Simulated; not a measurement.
Question: Lr IV, 100 electrons, occupied as [Rn] 5f13 6d1 (not the ground configuration). Calculated with a radial shooting solver on a logarithmic mesh with Libxc functionals: scalar-relativistic Kohn-Sham, r2SCAN, spin-polarised, spherical densities, finite nucleus; open shells are filled with parallel spins first (spin-orbit coupling, left out, can overturn this in heavy ions); meta-GGA in the generalised Kohn-Sham scheme; Fermi nuclear charge, rms radius 5.95 fm (estimated from 0.836 A^(1/3) + 0.57 fm). Some entries of the table are withheld. Estimate them.

orbital,occ.,eigenvalue (hartree),<r> (bohr)
1s down,1,-5657.208,0.01142
1s up,1,-5657.207,0.01142
2s up,1,-1109.389,0.04789
2s down,1,-1109.388,0.04789
2p up,3,-878.8228,0.04633
2p down,3,-878.8216,0.04633
3s up,1,-291.3621,0.1240
3s down,1,-291.3531,0.1240
3p up,3,-228.7774,0.1311
3p down,3,-228.7675,0.1311
3d up,5,-183.6622,0.1202
3d down,5,-183.6540,0.1202
4s up,1,-80.11803,0.2657
4s down,1,-80.11338,0.2657
4p up,3,-59.72972,0.2913
4p down,3,-59.72708,0.2913
4d up,5,-42.44863,0.3010
4d down,5,-42.44493,0.3010
4f up,7,-25.34445,0.2897
4f down,7,-25.33651,0.2897
5s up,1,-19.70468,0.5371
5s down,1,-19.67979,0.5369
5p up,3,-13.15147,0.6110
5p down,3,-13.11906,0.6107
5d up,5,-7.12739,0.7008
5d down,5,-7.09120,0.7006
6s up,1,-3.78001,1.165
6s down,1,-3.74724,1.164
6p up,3,-2.20898,1.458
6p down,3,-2.17172,1.453
5f up,7,-1.60504,0.9558
5f down,6,-1.56695,0.9544
6d up,1,-0.94165,(1)
6d down,0,-0.89083,(2)

Answer: 
(1) 6d up <r> (bohr): 2.148
(2) 6d down <r> (bohr): 2.143

Run time: the calculation behind this took 0.31 s of wall time on one thread (processor not recorded).
